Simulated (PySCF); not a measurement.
Species: [Bi6O8]2+, charge 2, multiplicity 1, gas phase. Level: PBE-D3(BJ)/def2-SVP // PBE0-D3(BJ)/def2-SVP (PySCF). def2 core potentials replace the inner electrons of Bi. The geometry has Oh symmetry (within 0.05 Å) and had no frequency check at the DFT level, so a distortion to lower symmetry isn't ruled out. 1 Ha = 27.2114 eV.

```tsv
state (all at the geometry of the parent)	total energy (Ha)
parent, N electrons	-1888.55020
N − 1 electrons	-1887.98527
N + 1 electrons	-1888.83249
```

The Kohn–Sham HOMO–LUMO gap of the parent is 3.65 eV, and the atom farthest from the centroid lies 2.5 Å from it.

Work out the vertical ionisation energy, the vertical electron affinity and the fundamental gap. Read what the fundamental gap exceeds the Kohn–Sham gap by as a charging energy e²/C, and give C and the radius of a conducting sphere of that capacitance.

IE = E(N − 1) − E(N) = 0.56493 Ha = 15.37 eV. EA = E(N) − E(N + 1) = 0.28229 Ha = 7.68 eV. Both are measured against an electron at rest far away. Fundamental gap IE − EA = 7.69 eV. Charging energy U = 7.69 − 3.65 = 4.04 eV. C = e²/U = 0.1602 aF·eV / 4.04 eV = 0.040 aF. A sphere has C = 4πε₀R, so R = 14.40 eV·Å / U = 3.6 Å, against 2.5 Å to the farthest nucleus. The reading is a model: it holds as far as a semilocal functional adds the electron as a classical charge, and a dielectric around the species lowers U.
